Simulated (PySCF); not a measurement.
CH₈FNSi₂, SMILES NC[SiH2][SiH2]F. Atoms are numbered in the order given.

```xyz
13

N     -2.7122     1.0583     1.0198
C     -1.5643     0.1752     0.8719
Si    -0.0910     0.9115    -0.0906
Si     1.6869    -0.5975    -0.3389
F      1.0823    -1.9592    -1.0150
H     -2.4483     1.9182     1.4972
H     -3.0729     1.3368     0.1092
H     -1.8800    -0.7554     0.3702
H     -1.2183    -0.1439     1.8700
H      0.4137     2.1324     0.6210
H     -0.5614     1.3486    -1.4452
H      2.2796    -0.9727     0.9809
H      2.7749    -0.0870    -1.2255
```

Coordinates come from a PBE0-D3(BJ)/def2-SVP optimisation. The structure was generated by enumeration, and PubChem lists no compound with its InChIKey, so it may never have been made. Other conformers were not sampled.

These are M06-2X/def2-TZVP in PySCF values and carry that method's errors.

ESP charges are fitted to the potential on shells at 1.4 to 2.0 van der Waals radii. Atomic charges (e):

```tsv
atom	meta-Löwdin	ESP fit	IAO
N1	-0.50	-0.99	___
C2	-0.31	0.33	___
Si3	0.33	-0.06	0.43
Si4	0.72	0.41	___
F5	-0.53	-0.28	-0.56
H6	0.22	0.37	0.25
H7	0.22	0.37	0.25
H8	0.12	0.03	___
H9	0.12	0.02	___
H10	-0.09	-0.04	-0.12
H11	-0.09	-0.03	-0.12
H12	-0.11	-0.08	-0.14
H13	-0.10	-0.05	-0.14
```

Q: What belongs in the gaps? (The exact figures need the calculation; the answer reports its results.)

A: 
- N1, IAO: -0.58
- C2, IAO: -0.41
- Si4, IAO: 0.84
- H8, IAO: 0.15
- H9, IAO: 0.15

Q: Give the Mayer and Wiberg (Löwdin basis) orders of the bonds. (An estimate is asked for; the answer gives what the named calculation found.)

A: 
```
bond     Mayer  Wiberg
-------  -----  ------
N1–C2     0.95    1.48
C2–Si3    0.99    1.16
Si3–Si4   0.93    1.10
Si4–F5    1.00    1.66
N1–H6     0.93    0.96
N1–H7     0.93    0.96
C2–H8     0.94    0.87
C2–H9     0.94    0.87
Si3–H10   0.95    0.92
Si3–H11   0.96    0.92
Si4–H12   0.94    0.95
Si4–H13   0.95    0.95
```
